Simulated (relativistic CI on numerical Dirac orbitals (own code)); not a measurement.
## Electric-dipole lines of Cn LVIII

Computed by Dirac-Coulomb-Breit CI, KLI orbitals optimised for each configuration, QED by a radiative potential, unscaled Slater integrals (own radial code, finite nucleus).

Configurations in the expansion (outside the closed core [Ar] 3d10): 4s²4p⁶4d¹⁰4f⁹, 4s²4p⁶4d⁹4f¹⁰, 4s²4p⁵4d¹⁰4f¹⁰, 4s²4p⁶4d¹⁰4f⁷5s², 4s4p⁶4d¹⁰4f¹⁰, 4p⁶4d¹⁰4f¹¹, 4p⁶4d¹⁰4f¹⁰5s, 4p⁶4d¹⁰4f⁹5s². Levels of other configurations are missing.

| λ vac (nm) | Lower | Upper | A (s⁻¹) | gf | Branching (%) |
| --- | --- | --- | --- | --- | --- |
| 2.8123 | 4s²4p⁶4d¹⁰4f⁹ ⁴K°17/2 [12] | 4s²4p⁶4d⁹4f¹⁰ ⁴L19/2 [200] | 2.72e+10 | 6.44e-02 | 66.1 |
| 2.8163 | 4s²4p⁶4d¹⁰4f⁹ ⁴M°21/2 [13] | 4s²4p⁶4d⁹4f¹⁰ ⁴L19/2 [200] | 4.08e+09 | 9.71e-03 | 9.9 |
| 2.8194 | 4s²4p⁶4d¹⁰4f⁹ ⁴L°19/2 [14] | 4s²4p⁶4d⁹4f¹⁰ ⁴L19/2 [200] | 5.59e+09 | 1.33e-02 | 13.6 |
| 2.8424 | 4s²4p⁶4d¹⁰4f⁹ ⁴M°21/2 [13] | 4s²4p⁶4d⁹4f¹⁰ ⁶L21/2 [199] | 1.46e+10 | 3.88e-02 | 50.3 |
| 2.8455 | 4s²4p⁶4d¹⁰4f⁹ ⁴L°19/2 [14] | 4s²4p⁶4d⁹4f¹⁰ ⁶L21/2 [199] | 1.38e+10 | 3.69e-02 | 47.8 |
| 2.9260 | 4s²4p⁶4d¹⁰4f⁹ ²L°17/2 [30] | 4s²4p⁶4d⁹4f¹⁰ ⁴L19/2 [200] | 3.06e+09 | 7.85e-03 | 7.4 |
| 3.0869 | 4s²4p⁶4d¹⁰4f⁹ ⁴K°17/2 [53] | 4s²4p⁶4d⁹4f¹⁰ ⁴L19/2 [200] | 7.92e+07 | 2.26e-04 | 0.2 |
| 3.0889 | 4s²4p⁶4d¹⁰4f⁹ ⁴M°19/2 [54] | 4s²4p⁶4d⁹4f¹⁰ ⁴L19/2 [200] | 5.25e+07 | 1.50e-04 | 0.1 |
| 3.1170 | 4s²4p⁶4d¹⁰4f⁹ ⁴L°19/2 [59] | 4s²4p⁶4d⁹4f¹⁰ ⁴L19/2 [200] | 7.56e+06 | 2.20e-05 | 0.0 |
| 3.1202 | 4s²4p⁶4d¹⁰4f⁹ ⁴M°19/2 [54] | 4s²4p⁶4d⁹4f¹⁰ ⁶L21/2 [199] | 5.52e+08 | 1.77e-03 | 1.9 |
| 3.1376 | 4s²4p⁶4d¹⁰4f⁹ ²L°17/2 [65] | 4s²4p⁶4d⁹4f¹⁰ ⁴L19/2 [200] | 5.91e+08 | 1.75e-03 | 1.4 |
| 3.1489 | 4s²4p⁶4d¹⁰4f⁹ ⁴L°19/2 [59] | 4s²4p⁶4d⁹4f¹⁰ ⁶L21/2 [199] | 2.53e+06 | 8.27e-06 | 0.0 |
| 3.1874 | 4s²4p⁶4d¹⁰4f⁹ ²L°17/2 [81] | 4s²4p⁶4d⁹4f¹⁰ ⁴L19/2 [200] | 3.97e+08 | 1.21e-03 | 1.0 |
| 3.2376 | 4s²4p⁶4d¹⁰4f⁹ ²M°19/2 [89] | 4s²4p⁶4d⁹4f¹⁰ ⁴L19/2 [200] | 1.00e+06 | 3.15e-06 | 0.0 |
| 3.2404 | 4s²4p⁶4d¹⁰4f⁹ ²M°17/2 [93] | 4s²4p⁶4d⁹4f¹⁰ ⁴L19/2 [200] | 3.33e+07 | 1.05e-04 | 0.1 |
| 3.2720 | 4s²4p⁶4d¹⁰4f⁹ ²M°19/2 [89] | 4s²4p⁶4d⁹4f¹⁰ ⁶L21/2 [199] | 9.14e+05 | 3.23e-06 | 0.0 |
| 3.4524 | 4s²4p⁶4d¹⁰4f⁹ ⁴M°17/2 [128] | 4s²4p⁶4d⁹4f¹⁰ ⁴L19/2 [200] | 1.95e+06 | 6.95e-06 | 0.0 |
| 3.5602 | 4s²4p⁶4d¹⁰4f⁹ ²M°19/2 [141] | 4s²4p⁶4d⁹4f¹⁰ ⁶L21/2 [199] | 3.29e+05 | 1.38e-06 | 0.0 |
| 3.7196 | 4s²4p⁶4d¹⁰4f⁹ ²L°17/2 [168] | 4s²4p⁶4d⁹4f¹⁰ ⁴L19/2 [200] | 3.52e+05 | 1.46e-06 | 0.0 |

Terms are leading LS components. Brackets give the number of a level in order of energy, since labels repeat. The list gives strong lines, with weight on those to low levels, without lines whose two gauges differ by over a factor of 2.5, among the lowest 200 of 2768 levels, so that lines to higher ones, which can be the strongest, are missing. Levels whose partners in the same complex of configurations lie outside the list can be far off, and so can their lines. Rates are taken at the computed energies, electric ones in the length gauge.

At this charge energies of transitions that change n are usually good to better than 1 %, and those within a shell (Δn = 0) to a few per cent.

(1) From the table, what is the radiative lifetime of 4s²4p⁶4d⁹4f¹⁰ ⁴L19/2?

## Answers

(1) The listed rates from this level add up to about 4.11e+10 s⁻¹, 100 % of its decay; with all channels τ = 2.43e-11 s.

LS names give the leading component of a level, which can be under half, so a name can repeat, a term be missing and a line seem to break the LS rules.

Time and hardware: the calculation behind this needed 1 s on one thread (processor not recorded).
